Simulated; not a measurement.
Polarisability of neutral astatine, [Hg] 6p5, at imaginary frequency. All-electron calculation, scalar-relativistic Kohn-Sham, LB94 model potential, spin-unpolarised, spherical densities, finite nucleus; Fermi nuclear charge, rms radius 5.5391 fm. Program: a radial shooting solver on a logarithmic mesh with Libxc functionals. Response by self-consistent Sternheimer equations with the Hartree and adiabatic LDA kernel, the relativistic mass of each level held fixed and spin-orbit coupling left out.

w (hartree)  alpha1(iw) (bohr^3)
0.00266                    36.95
0.0143                     36.90
0.0360                     36.61
0.0697                     35.70
0.118                      33.64
0.186                      29.95
0.280                      24.66
0.413                      18.56
0.605                      12.78
0.892                      8.116
1.35                       4.819
2.12                       2.660
3.59                       1.283
6.94                      0.4718
17.5                      0.1091

Static values: alpha1 = 36.95 bohr^3 (5.476 angstrom^3; uncoupled 60.89). C6 = 443.7, triple-dipole C9 = 11560 atomic units. One-pole (London) frequency 4 C6 / (3 alpha1^2) = 0.433 hartree, against 0.407 for minus the highest occupied eigenvalue. Recommended static value: 42 bohr^3 (Schwerdtfeger and Nagle, 2023 table).

Beside tabulated values, note that spin-unpolarised runs miss the spin-polarisation part of the exchange energy of open shells.

Run time: the run behind this took 2.1 s of wall time on one thread (processor not recorded).
